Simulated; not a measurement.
Reaction (formal exchange of groups at the Si–F bond): `F[Si](F)(Cl)Br` + CH₄ → `C[Si](F)(Cl)Br` + H–F

Calculated with an electronic-structure code (gas phase, PBE0-D4/def2-TZVP geometries, no zero-point term in ΔE). CCSD(T)/CBS is the MP2 limit (def2-TZVPP, def2-QZVPP) plus CCSD(T) − MP2 in def2-TZVPP, frozen cores. This one scheme is used for every species. DFT in def2-TZVPP. For Br outer-core shells are correlated without core-valence functions, which leaves a few kJ/mol of doubt a bond. Scalar relativity is left out up to krypton.

`F[Si](F)(Cl)Br`:

Cartesian coordinates in Å:
```
F -0.363 0.084 1.587
Si 0.053 0.042 0.072
F 1.592 0.351 -0.007
Cl -0.955 1.465 -0.927
Br -0.326 -1.942 -0.725
```

CH₄:

Cartesian coordinates in Å:
```
C 0.000 0.000 0.000
H -0.611 0.528 0.731
H -0.326 0.265 -1.006
H -0.108 -1.075 0.145
H 1.045 0.281 0.129
```

`C[Si](F)(Cl)Br`:

Z-matrix (Å, degrees):
```
C
Si 1 1.838
H 1 1.091 2 110.3
H 1 1.092 2 109.9 3 120.0
H 1 1.092 2 110.0 3 -120.0
F 2 1.587 1 110.1 3 179.8
Cl 2 2.035 1 111.4 3 -61.5
Br 2 2.201 1 111.6 3 60.9
```

H–F:

Z-matrix (Å, degrees):
```
F
H 1 0.920
```

| level | ΔE (kJ/mol) |
| --- | --- |
| BHLYP-D4 | 137.4 |
| ωB97M-V | 130.7 |
| LC-ωPBE | 128.7 |
| MP2/def2-SVP | 128.1 |
| CCSD(T)/def2-SVP | 128.6 |
| HF/def2-TZVPP | 150.7 |
| CCSD/def2-TZVPP | 132.5 |
| HF/CBS(def2) | 153.5 |

Problem. What does CCSD(T)/CBS give? (Estimate.)

Solution. Computed: +127.7 kJ/mol. The listed levels differ from it by 9.7, 3.0, 1.0, 0.4, 0.9, 23.0, 4.8, 25.8 kJ/mol.

Problem. What do rigid-rotor, harmonic-oscillator terms from PBE0-D4/def2-TZVP frequencies (298.15 K, 1 bar) make of the CCSD(T)/CBS value? (An estimate is asked.)

Solution. The calculation gave: ΔZPE = -3.8 kJ/mol, ΔH = +125.5 kJ/mol, ΔS = 6 J/(mol·K), ΔG = +123.6 kJ/mol.

Largest T1 diagnostic among the species: 0.010.

From BLYP to BHLYP (50 % exact exchange), in def2-TZVPP and without D4, ΔE moves by +3.3 kJ/mol. In def2-TZVPP, CCSD(T) changes the Hartree–Fock value by −20.7 kJ/mol (the triples alone add −2.6 kJ/mol) and MP2 changes it by −22.8 kJ/mol. The D4 term adds −6.8 kJ/mol with B3LYP and −3.9 kJ/mol with PBE0; it sums over pairs of atoms, weighted by their polarisabilities, and B3LYP, whose exchange is more repulsive, gets the larger term.

B3LYP here is the variant with VWN-RPA as its local correlation; programs differ in this.

CCSD(T)/CBS has its own doubt, a few kJ/mol and more with outer-core shells, so smaller differences from it don't rank the levels.

Wall-clock times of runs on species here (2 to 8 atoms): CCSD(T)/def2-SVP single point (4 runs), 0.15 to 7 s each; BHLYP-D4/def2-TZVPP single point (4 runs), 0.2 to 4.1 s each; B97M-V/def2-TZVPP single point (4 runs), 0.45 to 11 s each; wB97M-V/def2-TZVPP single point (4 runs), 0.55 to 14 s each; CCSD(T)/def2-TZVPP single point (4 runs), 0.25 s to 3.4 min each; PBE0-D4/def2-TZVP vibrational analysis (4 runs), 1.2 s to 2.5 min each. They ran on 2 to 4 threads of Arm Neoverse V1 (where recorded). Some hosts were shared, and the program was a development build.
